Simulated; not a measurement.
Problem. Coulomb parameter of the 5f shell of the protactinium ion Pa+ in the model configuration [Rn] 5f0.5 7s2 7p1.5, as a second difference U = [E(n + 0.25) + E(n - 0.25) - 2 E(n)] / (0.25)^2 with all orbitals relaxed. "Bare": the charge of the atom changes with n. "Screened": the 7p shell takes up the change at fixed total charge, which measures U(5f,5f) + U(7p,7p) - 2 U(5f,7p). Method: scalar-relativistic Kohn-Sham, PBE, spin-unpolarised, spherical densities, point nucleus; computed with a radial shooting solver on a logarithmic mesh with Libxc functionals. Estimate both.

Solution. U(bare) = 12.148 eV, U(screened by 7p) = 5.191 eV, against the Slater integral F0(5f,5f) = 17.847 eV with frozen orbitals.

Timing: 5 timed runs behind this took 0.15 s of wall time each, on one thread (processor not recorded).
